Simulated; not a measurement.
Reaction: H4BPO (SMILES OBP) → H3BPO (SMILES B([O])P, doublet) + H (doublet) (the H-O bond breaks)
Each species at its own B3LYP-D3(BJ)/def2-TZVP minimum, one conformer.

Total energies in hartree. Radicals and triplets start from unrestricted determinants; spin-orbit coupling is neglected. Cores are frozen in correlated methods. No relativity. For partners of very few electrons the exact lower level stands in for a higher one. The UHF reference of H3BOP ([O]BP, doublet) is spin-contaminated (<S^2> up to 0.05 over the pure value in the sets run).

```csv
species,HF/cc-pV(T+d)Z,CCSD(T)/cc-pV(T+d)Z,HF/cc-pV(Q+d)Z,CCSD(T)/cc-pV(Q+d)Z,CCSD(T)/cc-pV(D+d)Z,CCSDT(Q)/cc-pV(D+d)Z
1: H4BPO (SMILES PBO),-442.71233,-443.26821,-442.72347,-443.31356,-443.11459,-443.11662
"2: H3BPO (SMILES PB[O], doublet)",-442.07803,-442.60593,-442.08891,-442.64932,-442.46275,-442.46640
3: H (doublet),-0.49981,-0.49981,-0.49995,-0.49995,-0.49928,-0.49928
```

Q: Work out the bond dissociation energy (electronic) in kJ/mol: take Hartree-Fock from cc-pV(Q+d)Z, extrapolate the CCSD(T) correlation energy as X^-3 (X = 3, 4), and add CCSDT(Q) - CCSD(T) in cc-pV(D+d)Z. 1 hartree = 2625.5 kJ/mol.

A: 
Species 1: correlation (64·(-0.59009) - 27·(-0.55588))/37 = -0.61505; step -0.00203; E1 = -442.72347 + (-0.61505) + (-0.00203) = -443.34055
Species 2: correlation (64·(-0.56041) - 27·(-0.52790))/37 = -0.58413; step -0.00365; E2 = -442.08891 + (-0.58413) + (-0.00365) = -442.67669
Species 3: correlation (64·(0.00000) - 27·(0.00000))/37 = 0.00000; step +0.00000; E3 = -0.49995 + (0.00000) + (+0.00000) = -0.49995
-1·E1 +1·E2 +1·E3 = 0.16391 hartree = 430.3 kJ/mol.
